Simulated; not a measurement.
Reaction (ligand exchange at a Ge–O bond): `CC[O][GeH]([CH3])[F]` + `N=C=O` → `[CH3][GeH]([F])[N]=C=O` + `CCO`

Gas-phase electronic energies from the program, PBE0-D4/def2-TZVP geometries. CBS: MP2 limit from def2 TZ/QZ plus the TZ coupled-cluster correction, frozen cores. This one scheme is used for every species. For Ge outer-core shells are correlated without core-valence functions, which leaves a few kJ/mol of doubt a bond. Scalar relativity is left out up to krypton. One conformer a species, not always the lowest.

```tsv
level	ΔE (kcal/mol)
MP2/def2-TZVPP	-2.4
CCSD(T)/def2-TZVPP	-2.1
```

What does CCSD(T)/CBS give? (Best estimate.)

The program gave: -1.8 kcal/mol. The listed levels differ from it by -0.6, -0.3 kcal/mol.

Largest T1 diagnostic among the species: 0.018.

From PBE to PBE0 (25 % exact exchange), in def2-TZVPP and without D4, ΔE moves by −1.3 kcal/mol. In def2-TZVPP, CCSD(T) changes the Hartree–Fock value by +2.5 kcal/mol (the triples alone add +0.5 kcal/mol) and MP2 changes it by +2.2 kcal/mol.

CCSD(T)/CBS has its own doubt, a few kJ/mol and more with outer-core shells, so smaller differences from it don't rank the levels.

Wall times of runs on species here: PBE0-D4/def2-TZVP vibrational analysis (3 runs), 16 s to 3.3 min each. They ran on 2 to 4 threads of Arm Neoverse V2 (where recorded). Some shared hosts; development build.
